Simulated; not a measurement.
**Telling isomers of BFH4OSi apart by their spectra**

These gas-phase data were calculated for one isomer of BFH4OSi at B3LYP-D3(BJ)/def2-SVP (harmonic, unscaled wavenumbers; equilibrium rotational constants with average atomic masses):

```
rotational constants            : 15.99, 3.404, 2.903 GHz
all wavenumbers above 1500 cm⁻¹ : 2661, 2268, 2249, 2245
dipole moment                   : 1.09 D (PBE0/def2-TZVPD)
```

Candidates:

(1) `BO[SiH2]F`, a singlet
(2) `FBO[SiH3]`, a singlet

Task: Assign the data to one candidate and say why.

Result: Candidate (2). 1 mode lies between 2350 and 2900 cm⁻¹, one for each B–H bond, while (1) has 2.

The same quantities for all candidates:

```
     rotational constants (GHz)  wavenumbers above 1500 cm⁻¹  dipole (D)  E above the lowest, B3LYP-D3(BJ)/def2-SVP (kcal/mol)
(1)         16.08, 3.573, 3.254       2641, 2534, 2304, 2277        1.48                                                   9.5
(2)         15.99, 3.404, 2.903       2661, 2268, 2249, 2245        1.09                                                   0.0
```

Harmonic stretches to hydrogen usually lie a few per cent above observed fundamentals. Each candidate is one conformer. Programs: an electronic-structure code.

Run times: 7 timed runs behind this (inputs of 8 atoms) needed 4.2 to 58 s of wall time each (median 25 s), on 2 threads of Intel Xeon at 2.7 GHz. Launch command: `dft run input.yaml --threads 2 --pin off --max-ram 4350MiB --events-out events.jsonl --progress --plain --runs-dir runs`. The hosts were shared with other jobs. The program was a development build.
